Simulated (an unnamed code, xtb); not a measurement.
One start relaxed at several levels (xtb for GFN2-xTB, else the unnamed code in def2-TZVP; the unnamed code runs restricted): C2H9ClSi2 (intended: SMILES [SiH3]CC[SiH2]Cl), torsions set: Si1-C2-C3-Si4 = 60 deg, C2-C3-Si4-Cl5 = 0 deg, H6-Si1-C2-C3 = -60 deg.

```xyz
14

Si     0.6615    -0.0351     1.6237
C      0.6619     0.9841     0.0525
C      0.3782     0.1026    -1.1617
Si    -1.2936    -0.7298    -1.0066
Cl    -2.2074    -0.1629     0.7907
H     -0.6530    -0.6715     1.7945
H      0.9380     0.8382     2.7739
H      1.7005    -1.0713     1.5331
H     -0.1174     1.7699     0.1468
H      1.6563     1.4687    -0.0503
H      1.1555    -0.6858    -1.2533
H      0.3751     0.7182    -2.0865
H     -1.1105    -2.1886    -1.0178
H     -2.1451    -0.3364    -2.1390
```
Charge 0, spin multiplicity 1.

Bonds are judged by distance (1.2 times the sum of covalent radii, 1.32 for bridging hydrogen, 1.5 where pieces are held stiffly; atoms across a flat four-ring of two O, N, S or halogen bridges, and doubly bridged s-block atoms, are not joined).

```csv
level,first stationary point,lowering from it (kcal/mol),final structure,point group,Cl–Si bonds (Å),C–C bonds (Å),C–Si bonds (Å),lowest mode (cm⁻¹),"rough cost (core-s, shared machine)"
GFN2-xTB,minimum,0.0,same bonds,C1,2.018,1.532,1.902 to 1.903,34,-
PBE,minimum,0.0,same bonds,C1,2.079,1.542,1.882 to 1.894,29,500
B3LYP (VWN5),minimum,0.0,same bonds,C1,2.079,___,___,31,1000
```

**Question.** Estimate the withheld B3LYP (VWN5) entries.

**Answer.** 
- B3LYP (VWN5), C–C bonds (Å): 1.544
- B3LYP (VWN5), C–Si bonds (Å): 1.876 to 1.889

GFN2-xTB: Another start of this set ends 0.81 kcal/mol lower at this level (same bonds; that end against this one: another conformation, C–C–Si–Cl torsions 180° against 47°; Cs).
PBE: Another start of this set ends 1.17 kcal/mol lower at this level (same bonds; that end against this one: another conformation, Si–C–C–Si torsions 180° against 69°; C1).
B3LYP (VWN5): Another start of this set ends 1.43 kcal/mol lower at this level (same bonds; that end against this one: another conformation, C–C–Si–Cl torsions 180° against 56°; Cs).
